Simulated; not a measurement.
`CB1N=C1C` + `BOC[SiH3]` → `CC1=NB1` + `BOC(C)[SiH3]`  (redistribution)

Calculated with an electronic-structure code (gas phase, PBE0-D4/def2-TZVP geometries, no zero-point term in ΔE). CCSD(T)/CBS adds triple-zeta CCSD(T) − MP2 to the extrapolated MP2 energy (def2 sets, frozen cores). DFT in def2-TZVPP. Each species was taken in one conformer, which may not be the lowest.

```
       species  PBE energy (Eh)
    `CB1N=C1C`       -197.31625
   `BOC[SiH3]`       -431.61330
     `CC1=NB1`       -158.02391
`BOC(C)[SiH3]`       -470.88734
```

Q: Work out ΔE.

A: ΔE = (-158.02391) + (-470.88734) − (-197.31625) − (-431.61330) = 0.01830 Eh = +48.0 kJ/mol. CCSD(T)/CBS gives +40.0 kJ/mol.

Largest T1 diagnostic among the species: 0.014.

In def2-TZVPP, CCSD(T) changes the Hartree–Fock value by −3.4 kJ/mol (the triples alone add −1.1 kJ/mol) and MP2 changes it by −3.6 kJ/mol. The D4 term adds −4.8 kJ/mol with B3LYP and −2.6 kJ/mol with PBE0; it sums over pairs of atoms, weighted by their polarisabilities, and B3LYP, whose exchange is more repulsive, gets the larger term.

B3LYP here is the variant with VWN-RPA as its local correlation; programs differ in this.

Wall-clock times of runs on species here (8 to 14 atoms): PBE0-D4/def2-TZVPP single point (4 runs), 1.7 to 3.6 s each; CCSD(T)/def2-TZVPP single point (4 runs), 25 s to 7.7 min each. They ran on 2 to 4 threads of various AMD EPYC, Arm Neoverse and Intel Xeon processors. The hosts were shared with other jobs. The program was a development build.
